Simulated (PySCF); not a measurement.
Compound: C6H9F3P (charge +1).
Numbering: `[CH2:1]=[CH:2][P@@H+:3]([CH2:4][CH3:5])[C:6]([F:7])=[C:8]([F:9])[F:10]` (hydrogens: H11, H12 on C1; H13 on C2; H14 on P3; H15, H16 on C4; H17, H18, H19 on C5)

The same species was optimised twice, with GFN2-xTB and with PBE0-D3(BJ)/def2-SVP (PySCF), and the same property calculations (PySCF, gas phase) were run on both structures.

| coordinate | GFN2-xTB | PBE0-D3(BJ)/def2-SVP | change |
| --- | --- | --- | --- |
| C8–F10 (Å) | 1.323 | 1.298 | -0.025 |
| P3–C6 (Å) | 1.814 | 1.796 | -0.018 |
| C8–F9 (Å) | 1.294 | 1.280 | -0.014 |
| C2–P3 (Å) | 1.791 | 1.779 | -0.012 |
| C1=C2 (Å) | 1.327 | 1.337 | +0.010 |
| C6=C8 (Å) | 1.335 | 1.344 | +0.009 |
| C6–F7 (Å) | 1.333 | 1.327 | -0.006 |
| P3–C4 (Å) | 1.811 | 1.806 | -0.005 |
| C4–C5 (Å) | 1.527 | 1.523 | -0.004 |
| C6–C8–F9 (°) | 129.1 | 125.0 | -4.1 |
| C6–C8–F10 (°) | 117.7 | 120.9 | +3.2 |
| F7–C6–C8 (°) | 123.6 | 121.1 | -2.5 |
| C2–P3–C6 (°) | 109.7 | 112.1 | +2.4 |
| P3–C4–C5 (°) | 110.7 | 112.8 | +2.1 |
| P3–C6–C8 (°) | 120.7 | 122.3 | +1.6 |
| C1–C2–P3 (°) | 122.9 | 121.8 | -1.1 |
| P3–C6–F7 (°) | 115.6 | 116.6 | +1.0 |
| C1–C2–P3–C4 (°) | 129 | 122 | -7 |
| C2–P3–C4–C5 (°) | -64 | -58 | +6 |
| C2–P3–C6–F7 (°) | -104 | -113 | -9 |

Rotational constants: A = 1572, B = 754.4, C = 573.9 MHz (GFN2-xTB) against A = 1599, B = 759.3, C = 559.9 MHz (PBE0-D3(BJ)/def2-SVP). Point groups within 0.08 Å: C1 and C1.

On the GFN2-xTB structure: HOMO (eV) -12.23 [PBE0/pcSseg-1]; LUMO (eV) -5.86 [PBE0/pcSseg-1]; GIAO shielding of C1 (ppm) 24.5 [PBE0/pcSseg-1]; GIAO shielding of C2 (ppm) 69.0 [PBE0/pcSseg-1]; GIAO shielding of P3 (ppm) 323.4 [PBE0/pcSseg-1]; GIAO shielding of C4 (ppm) 169.4 [PBE0/pcSseg-1]; GIAO shielding of C5 (ppm) 178.8 [PBE0/pcSseg-1]; GIAO shielding of C6 (ppm) 64.9 [PBE0/pcSseg-1]; GIAO shielding of F7 (ppm) 379.9 [PBE0/pcSseg-1]; GIAO shielding of C8 (ppm) 15.1 [PBE0/pcSseg-1].

Question: What do these properties become on the PBE0-D3(BJ)/def2-SVP structure?

Answer: 
```tsv
property	level	on GFN2-xTB	on PBE0-D3(BJ)/def2-SVP	change
HOMO (eV)	PBE0/pcSseg-1	-12.23	-12.15	+0.08
LUMO (eV)	PBE0/pcSseg-1	-5.86	-5.86	0.00
energy, GFN2-xTB geometry as zero (kcal/mol)	PBE0/pcSseg-1	0.0	-1.7	-1.7
GIAO shielding of C1 (ppm)	PBE0/pcSseg-1	24.5	19.7	-4.8
GIAO shielding of C2 (ppm)	PBE0/pcSseg-1	69.0	67.6	-1.4
GIAO shielding of P3 (ppm)	PBE0/pcSseg-1	323.4	321.1	-2.3
GIAO shielding of C4 (ppm)	PBE0/pcSseg-1	169.4	169.9	+0.5
GIAO shielding of C5 (ppm)	PBE0/pcSseg-1	178.8	177.6	-1.2
GIAO shielding of C6 (ppm)	PBE0/pcSseg-1	64.9	69.2	+4.3
GIAO shielding of F7 (ppm)	PBE0/pcSseg-1	379.9	389.9	+10.0
GIAO shielding of C8 (ppm)	PBE0/pcSseg-1	15.1	14.6	-0.5
```

The heavy atoms differ by 0.136 Å rms after alignment. Among bonds between heavy atoms C8–F10 changes most (-0.025 Å). Changes are differences of the printed values. Neither structure is proved a minimum here. Geometry: PBE0-D3(BJ)/def2-SVP, one conformer, isolated ion.

The values belong to the conformer `[CH2:1]=[CH:2][P@@H+:3]([CH2:4][CH3:5])[C:6]([F:7])=[C:8]([F:9])[F:10]`: C1–C2–P3–C4 122°, C2–P3–C4–C5 -58°, C2–P3–C6–F7 -113°.

Wall-clock times with 19 atoms in the input: PBE0/pcSseg-1 NMR shielding (2 runs), 51 s to 2.1 min each; PBE0-D3(BJ)/def2-SVP geometry optimisation, 4.2 min. They ran on one thread of Arm Neoverse V1 (where recorded). This isn't a like-for-like benchmark. Some hosts were shared with other jobs, which can slow a run.
